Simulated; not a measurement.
Reaction R1 + R2 → P1, each structure at its B3LYP-D3(BJ)/def2-TZVP stationary point, reached from a drawn start (curvature not checked).
R1, C6H6 (SMILES c1ccccc1) (charge 0, multiplicity 1):
```xyz
12

C      0.000     1.390     0.000
C      1.204     0.695     0.000
C      1.204    -0.695     0.000
C      0.000    -1.390     0.000
C     -1.204    -0.695     0.000
C     -1.204     0.695     0.000
H      0.000     2.473     0.000
H      2.142     1.237     0.000
H      2.142    -1.237     0.000
H      0.000    -2.473     0.000
H     -2.142    -1.237     0.000
H     -2.142     1.237     0.000
```
R2: H2O (SMILES O), charge 0, multiplicity 1.
P1, C6H8O (SMILES O.c1ccccc1) (charge 0, multiplicity 1, Z-matrix in Å and degrees):
```
C
H 1 1.0826
C 1 1.3911 2 119.97
H 3 1.0821 1 120.02 2 -0.39
C 3 1.3905 4 120.01 1 179.74
H 5 1.0823 3 119.99 4 0.15
C 1 1.3915 2 119.99 3 179.96
H 7 1.0823 1 120.02 2 0.24
C 7 1.3905 8 119.99 1 -179.89
H 9 1.0821 7 120.01 8 0.15
C 9 1.3911 10 120.02 7 -179.74
H 11 1.0826 9 119.97 10 -0.39
H 1 2.7539 2 103.77 3 -93.22
O 13 0.9638 1 140.87 2 162.53
H 14 0.9638 13 103.18 1 9.11
```

P less R. No zero-point or thermal terms. One arrangement of each flexible species, with no search for the lowest. No counterpoise correction.

Frozen-core correlation throughout.

Run with an electronic-structure code (Gaussian basis) for Hartree–Fock, density functionals and correlated methods. No computed number here is a measurement.

Total energies in hartree:

| structure | PBE/def2-TZVPPD | r2SCAN/def2-TZVPPD | CCSD(T)/aug-cc-pVDZ |
|---|---|---|---|
| R1 | -232.021699 | -232.192310 | -231.613714 |
| R2 | -76.383563 | -76.425530 | -76.273845 |
| P1 | -308.408068 | -308.622715 | -307.894753 |

Problem. Work out the reaction energy at each level in kcal/mol (1 hartree = 627.50947 kcal/mol), and say how far PBE/def2-TZVPPD lies from CCSD(T)/aug-cc-pVDZ.

Solution. 
- PBE/def2-TZVPPD: (-308.408068) − (-232.021699) − (-76.383563) = -0.002806 hartree = -1.76 kcal/mol
- r2SCAN/def2-TZVPPD: (-308.622715) − (-232.192310) − (-76.425530) = -0.004875 hartree = -3.06 kcal/mol
- CCSD(T)/aug-cc-pVDZ: (-307.894753) − (-231.613714) − (-76.273845) = -0.007194 hartree = -4.51 kcal/mol
PBE/def2-TZVPPD less CCSD(T)/aug-cc-pVDZ: 2.75 kcal/mol. CCSD(T)/aug-cc-pVDZ is the level counted from, the highest shown, and no exact or measured value.

The program is a first-principles code.
